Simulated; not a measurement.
Values are calculated unless marked as measured or tabulated.
Ta, 73 electrons, occupied as [Xe] 4f14 5d2 6s2 6p1 (not the ground configuration). Code: a radial shooting solver on a logarithmic mesh with Libxc functionals. Model: Dirac Kohn-Sham, AM05, spin-unpolarised, spherical densities, finite nucleus; open shells are shared between the two j in proportion to 2j + 1; Fermi nuclear charge, rms radius 5.3507 fm.

Normalised radial functions P(r) = r R(r) (large component), r in bohr:

| r | 4f5/2 | 6s1/2 | 5d3/2 |
|---|---|---|---|
| 0.002458 | 0.0000 | 0.0377 | 0.0001 |
| 0.003386 | 0.0000 | 0.0455 | 0.0002 |
| 0.004625 | 0.0000 | 0.0529 | 0.0004 |
| 0.00637 | 0.0000 | 0.0586 | 0.0008 |
| 0.008772 | 0.0001 | 0.0596 | 0.0018 |
| 0.01198 | 0.0002 | 0.0523 | 0.0040 |
| 0.0165 | 0.0005 | 0.0323 | 0.0086 |
| 0.02273 | 0.0016 | -0.0026 | 0.0184 |
| 0.0313 | 0.0048 | -0.0480 | 0.0374 |
| 0.04276 | 0.0135 | -0.0858 | 0.0700 |
| 0.05888 | 0.0367 | -0.0882 | 0.1209 |
| 0.08109 | 0.0924 | -0.0278 | 0.1811 |
| 0.1108 | 0.2068 | 0.0745 | 0.2173 |
| 0.1526 | 0.4187 | 0.1346 | 0.1742 |
| 0.2101 | 0.7293 | 0.0492 | 0.0088 |
| 0.2893 | 1.0623 | -0.1332 | -0.2198 |
| 0.3953 | 1.2595 | -0.1830 | -0.3298 |
| 0.5443 | 1.2134 | 0.0252 | -0.1747 |
| 0.7496 | 0.9503 | 0.2794 | 0.1989 |
| 1.024 | 0.6170 | 0.2556 | 0.5650 |
| 1.41 | 0.3207 | -0.0926 | 0.7481 |
| 1.942 | 0.1297 | -0.4898 | 0.6898 |
| 2.675 | 0.0388 | -0.6477 | 0.4894 |
| 3.654 | 0.0082 | -0.5216 | 0.2739 |
| 5.032 | 0.0010 | -0.2685 | 0.1104 |
| 6.929 | 0.0001 | -0.0852 | 0.0299 |
| 9.467 | 0.0000 | -0.0159 | 0.0051 |
| 13.04 | 0.0000 | -0.0014 | 0.0004 |

4f5/2: eigenvalue -29.540 eV, 0 radial nodes, <r> = 0.633 bohr, 90 % of the charge inside 1.06 bohr. 6s1/2: eigenvalue -6.971 eV, 5 radial nodes at r = 0.0223, 0.0888, 0.230, 0.529, 1.32 bohr, <r> = 3.13 bohr, 90 % of the charge inside 4.60 bohr. 5d3/2: eigenvalue -6.570 eV, 2 radial nodes at r = 0.213, 0.641 bohr, <r> = 2.02 bohr, 90 % of the charge inside 3.22 bohr.

Run time: the calculation behind this took 0.25 s on one thread (processor not recorded).
